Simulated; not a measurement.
The curium ion Cm55+, configuration [Kr] 4d5. Calculated with a radial shooting solver on a logarithmic mesh with Libxc functionals: non-relativistic Kohn-Sham, LDA (Slater exchange, Perdew-Wang correlation), spin-unpolarised, spherical densities, point nucleus; relativity is left out, which matters for an element this heavy.

Normalised radial functions P(r) = r R(r), r in bohr:

r,4s
0.001362,0.2139
0.001535,0.2370
0.001731,0.2620
0.001936,0.2870
0.002183,0.3156
0.002461,0.3457
0.002775,0.3773
0.003129,0.4099
0.003528,0.4429
0.003977,0.4757
0.004485,0.5073
0.005056,0.5363
0.005701,0.5614
0.006428,0.5807
0.007247,0.5919
0.008171,0.5926
0.009213,0.5800
0.01039,0.5510
0.01171,0.5027
0.01321,0.4324
0.01489,0.3378
0.01679,0.2179
0.01893,0.0733
0.02134,-0.0933
0.02387,-0.2633
0.02691,-0.4523
0.03035,-0.6351
0.03421,-0.7946
0.03858,-0.9102
0.04349,-0.9596
0.04904,-0.9220
0.05529,-0.7817
0.06234,-0.5332
0.07029,-0.1865
0.07925,0.2292
0.08936,0.6635
0.1007,1.0483
0.1136,1.3063
0.1281,1.3658
0.1444,1.1792
0.1628,0.7411
0.1836,0.1001
0.207,-0.6427
0.2334,-1.3520
0.2631,-1.8914
0.2943,-2.1538
0.3318,-2.1453
0.3741,-1.8791
0.4218,-1.4553
0.4756,-0.9947
0.5363,-0.5958
0.6046,-0.3096
0.6817,-0.1377
0.7686,-0.0516
0.8667,-0.0160
0.9771,-0.0040

4s: eigenvalue -3696.5 eV, 3 radial nodes at r = 0.0200, 0.0743, 0.187 bohr, <r> = 0.314 bohr, 90 % of the charge inside 0.442 bohr.

Timing: the calculation behind this took 0.07 s of wall time on one thread (processor not recorded).
